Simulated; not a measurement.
Coupled-cluster diagnostics for ZrCp*H3 (C₁₀H₁₈Zr).

Geometry of the singlet (r2SCAN-D4/def2-SVP):

```xyz
29

Zr   -1.098    0.788    1.267
C    -0.025    1.961   -1.918
C     0.046    0.839   -0.927
C     1.059    0.660    0.068
C     2.116    1.666    0.399
C     0.859   -0.611    0.689
C     1.730   -1.258    1.722
C    -0.287   -1.224    0.078
C    -0.789   -2.601    0.385
C    -0.785   -0.327   -0.916
C    -1.981   -0.530   -1.793
H     0.579    1.721   -2.812
H     0.358    2.901   -1.497
H    -1.056    2.145   -2.252
H     2.655    1.402    1.319
H     1.689    2.674    0.538
H     2.855    1.744   -0.418
H     1.140   -1.823    2.460
H     2.427   -1.972    1.247
H     2.325   -0.520    2.275
H    -0.756   -2.818    1.463
H    -0.166   -3.361   -0.120
H    -1.827   -2.739    0.055
H    -2.578   -1.394   -1.472
H    -1.676   -0.698   -2.841
H    -2.642    0.353   -1.791
H    -0.051    0.943    2.818
H    -2.566   -0.368    1.453
H    -1.555    2.444    0.520
```

In the def2 sets Zr takes a core potential; there is no spin–orbit coupling. Correlated methods freeze 10 core orbitals; core or outer-core shells of Zr are correlated, in sets that lack core-valence functions.

Problem. Estimate the CCSD(T) correlation energy, the shares of MP2 and (T), T1 and the reference's ⟨S²⟩ for: charge 0, singlet, own geometry in def2-SVP; and the rough time on 2 threads of AMD EPYC 7R13 on a shared host and a share (18 GiB) of an NVIDIA H100 80GB HBM3.

Solution. 
```
                          state     basis  correlation (eV)  MP2 share (%)  (T) share (%)     T1  ⟨S²⟩ (pure)  wall time
charge 0, singlet, own geometry  def2-SVP           -50.243           91.1            3.9  0.012  0.00 (0.00)       22 s
```
Customary marks for T1 are 0.02 (closed shells), 0.045 (open shells) and about 0.05 (3d metals). T1 stays under 0.02 throughout.
